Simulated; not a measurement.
Method: scalar-relativistic Kohn-Sham, LDA (Slater exchange, VWN5 correlation), spin-polarised, spherical densities, finite nucleus; open shells are filled with parallel spins first (spin-orbit coupling, left out, can overturn this in heavy ions); Fermi nuclear charge, rms radius of each element as measured or else 0.836 A^(1/3) + 0.57 fm; computed with a radial shooting solver on a logarithmic mesh with Libxc functionals. Response by self-consistent Sternheimer equations with the Hartree and adiabatic LDA kernel, the relativistic mass of each level held fixed and spin-orbit coupling left out. For heavy and open-shell atoms this level of theory can miss by tens of per cent. Rank Pb+, Kr+, Sr3+, Cd3+, P2+, Mn3+, Rn (NIST ground configurations) by static dipole polarisability, largest first.

Answer. Rn 35.61, Pb+ 26.50, Kr+ 10.92, P2+ 9.037, Sr3+ 4.502, Cd3+ 3.839, Mn3+ 2.081 bohr^3.

Timing: 7 timed runs behind this took 0.37 to 1.8 s of wall time each (median 0.69 s), on one thread (processor not recorded).
